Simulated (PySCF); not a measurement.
## A series of derivatives of [SiH3][GeH2][GeH3]

Parent skeleton `[SiH3:1][GeH2:2][GeH3:3]`; one hydrogen on atom 2 is replaced by X. Hydrogens on one atom are averaged.

- shieldings: GIAO PBE0/pcSseg-1
- structure optimised with PBE0-D3(BJ)/def2-SVP
- program: PySCF 2.14.0 with density-fitted response routines
- averaged over atoms made equivalent by symmetry, fast rotation or ring inversion, one computed conformer, isolated molecule, no relativistic terms

Chemical shifts δ = σref − σ; ²⁹Si (σref 351.99) and ¹H (σref 31.27) vs TMS; ⁷³Ge (σref 1330.28) against GeMe4, all at this level.

Parent (X = H): Si1 -98.2, Ge2 -357.5, Ge3 -321.9, H(Si1) 3.74, H(Ge2) 3.49, H(Ge3) 3.67 ppm. Effects are Δδ = δ(X) − δ(H), positive for deshielding.

Problem. Order these by the shift of H(Ge2), most shielded first.
A. X = OGeH3
B. X = B(OMe)2
C. X = cPent
D. X = Cl
E. X = 4-pyridyl
F. X = BH2

Solution. B (-0.29 ppm), F (+0.21 ppm), C (+0.48 ppm), E (+0.84 ppm), D (+2.11 ppm), A (+2.38 ppm).

Problem. Order these by the shift of Ge3, most shielded first.
A. X = BH2
B. X = 4-pyridyl
C. X = cPent
D. X = CH=NMe
E. X = CN
F. X = OGeH3

Solution. C (-26.6 ppm), F (-9.8 ppm), A (+1.6 ppm), B (+5.4 ppm), D (+7.0 ppm), E (+9.5 ppm).

Run times: 9 timed runs behind this (PBE0/pcSseg-1 NMR shielding; inputs of 11 to 24 atoms) took 16 s to 2.3 min of wall time each (median 46 s), on one thread of various Arm Neoverse processors (where recorded). Some hosts were shared, so the times are rough.
